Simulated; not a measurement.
Reactions of C2H8AlFSi, SMILES `CC[SiH](F)[AlH2]`.

Isolated molecules relaxed with PBE0-D4/def2-TZVP; ΔE leaves out vibrations. CCSD(T)/CBS is the MP2 limit (def2-TZVPP, def2-QZVPP) plus CCSD(T) − MP2 in def2-TZVPP, frozen cores. This one scheme is used for every species. def2 core potentials past Kr. For Ge, Sn outer-core shells are correlated without core-valence functions, which leaves a few kJ/mol of doubt a bond. Scalar relativity is left out up to krypton. Each species was taken in one conformer, which may not be the lowest. Close contacts that the SMILES don't draw, and that count in the energies: Cl···Al 2.51 Å in `F[SiH]([AlH2])[AlH][Cl]`.

Order these by ΔE at CCSD(T)/CBS, lowest first. (Estimate.)
A. `CC[SiH](F)[AlH2]` + `O[SiH2]O` → `O[SiH](O)[AlH2]` + `CC[SiH2]F`
B. `CC[SiH](F)[AlH2]` + `CCNC` → `CC[N](C)[AlH2]` + `CC[SiH2]F`
C. `CC[SiH](F)[AlH2]` + `FCS` → `F[SiH](F)[AlH2]` + `CCCS`
D. `CC[SiH](F)[AlH2]` + `[CH3][SnH]([OH])[F]` → `CC[O][SnH]([CH3])[F]` + `F[SiH2][AlH2]`
E. `CC[SiH](F)[AlH2]` + GeH₄ → `F[SiH]([AlH2])[GeH3]` + `CC`
F. `CC[SiH](F)[AlH2]` + `OBCF` → `OB[SiH](F)[AlH2]` + `CCCF`
G. `CC[SiH](F)[AlH2]` + `C[Si](O)(F)Cl` → `C[Si](F)(Cl)[O][AlH2]` + `CC[SiH2]F`
H. `CC[SiH](F)[AlH2]` + `P[SiH2][AlH][Cl]` → `F[SiH]([AlH2])[AlH][Cl]` + `CC[SiH2]P`

C (-201.0 kJ/mol), G (-181.5 kJ/mol), B (-107.9 kJ/mol), E (-22.1 kJ/mol), H (-9.2 kJ/mol), A (+12.3 kJ/mol), F (+38.5 kJ/mol), D (+79.6 kJ/mol).

Largest T1 diagnostic: 0.014, for `OB[SiH](F)[AlH2]`.

Wall-clock times of runs on species here (5 to 15 atoms): PBE0-D4/def2-TZVPP single point (23 runs), 0.65 to 9 s each on 2 to 4 threads, plus one NVIDIA H100 GPU for one of the runs; PBE0-D4/def2-TZVP vibrational analysis (19 runs), 17 s to 3.3 min each on 2 to 4 threads, plus one NVIDIA H100 GPU for one of the runs. They ran on various AMD EPYC, Arm Neoverse and Intel Xeon processors (where recorded). Some hosts and some GPUs were shared, and the program was a development build.
